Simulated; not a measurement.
Question: Name a neutral molecule of C, F, N, S, Si and H with HOMO–LUMO gap (ωB97M-V/def2-TZVPP) between 8.60 and 8.90 eV and LUMO energy (PBE0/def2-TZVPP) between -2.55 and -2.25 eV (PBE0-D4/def2-TZVP geometry).

Answer: `FC(C=S)N[SiH3]` (8.63 eV, -2.52 eV). Other molecules can fit too; these were computed, each in one conformer that needn't be the lowest.

Wall time of a run on this molecule: PBE0-D4/def2-TZVP relaxation, 56 s. It ran on one NVIDIA H100 GPU, with 2 threads of AMD EPYC 7R13. Shared host and GPU; development build.
